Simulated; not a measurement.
Reactions of CH$_{6}$AlBOS, SMILES `C[O][AlH][BH]S`.

Calculated with an electronic-structure code (gas phase, PBE0-D4/def2-TZVP geometries, no zero-point term in ΔE). CCSD(T)/CBS is the MP2 limit (def2-TZVPP, def2-QZVPP) plus CCSD(T) − MP2 in def2-TZVPP, frozen cores. This one scheme is used for every species. One conformer a species, not always the lowest.

(1) Order these by ΔE at CCSD(T)/CBS, lowest first. (An estimate is asked.)
A. `C[O][AlH][BH]S` + `BN[SiH2][SiH3]` → `B[NH][AlH][O]C` + `[SiH3][SiH2]BS`
B. `C[O][AlH][BH]S` + NH₃ → `NBS` + `C[O][AlH2]`
C. `C[O][AlH][BH]S` + `CCCl` → `CC(Cl)BS` + `C[O][AlH2]`
D. `C[O][AlH][BH]S` + `[SiH3][SiH2]Cl` → `C[O][AlH][Cl]` + `[SiH3][SiH2]BS`
E. `C[O][AlH][BH]S` + H₂S → `C[O][AlH][SH]` + `BS`

Largest T1 diagnostic: 0.016, for `[SiH3][SiH2]BS`.

Results:

(1) E (-1.44 eV), B (-1.33 eV), D (-1.03 eV), A (-0.61 eV), C (-0.18 eV).

Wall-clock times of runs on species here: PBE0-D4/def2-TZVP vibrational analysis (10 runs), 2.9 s to 2 min each. They ran on 2 to 4 threads of various AMD EPYC and Arm Neoverse processors (where recorded). Some shared hosts; development build.
